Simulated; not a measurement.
Consider the formal exchange of groups at a C–O bond: `C=C[O][AlH][OH]` + `C=C[SiH3]` → `C=CC(=C)[SiH3]` + `[OH][AlH][OH]`.

Computed with an electronic-structure code on PBE0-D4/def2-TZVP structures; ΔE is electronic, products minus reactants. CBS: MP2 limit from def2 TZ/QZ plus the TZ coupled-cluster correction, frozen cores. This one scheme is used for every species. One conformer a species, not always the lowest.

| species | CCSD/def2-TZVPP energy (Eh) |
| --- | --- |
| `C=C[O][AlH][OH]` | -471.38442 |
| `C=C[SiH3]` | -368.67387 |
| `C=CC(=C)[SiH3]` | -445.91352 |
| `[OH][AlH][OH]` | -394.16415 |

Work out ΔE.

ΔE = (-445.91352) + (-394.16415) − (-471.38442) − (-368.67387) = -0.01938 Eh = -50.9 kJ/mol. CCSD(T)/CBS gives -57.3 kJ/mol.

Largest T1 diagnostic among the species: 0.013.

The D4 term adds −6.6 kJ/mol with B3LYP and −3.6 kJ/mol with PBE0; it sums over pairs of atoms, weighted by their polarisabilities, and B3LYP, whose exchange is more repulsive, gets the larger term. In def2-TZVPP, CCSD(T) changes the Hartree–Fock value by −20.8 kJ/mol (the triples alone add −3.5 kJ/mol) and MP2 changes it by −30.1 kJ/mol.

B3LYP here is the variant with VWN-RPA as its local correlation; programs differ in this.

Wall-clock times of runs on species here (6 to 13 atoms): PBE0-D4/def2-TZVPP single point (4 runs), 0.45 to 2.7 s each; PBE0-D4/def2-TZVP vibrational analysis (3 runs), 11 s to 2.7 min each. They ran on 2 to 4 threads of various Arm Neoverse and Intel Xeon processors (where recorded). Some hosts were shared, so the times are rough. The program was a development build.
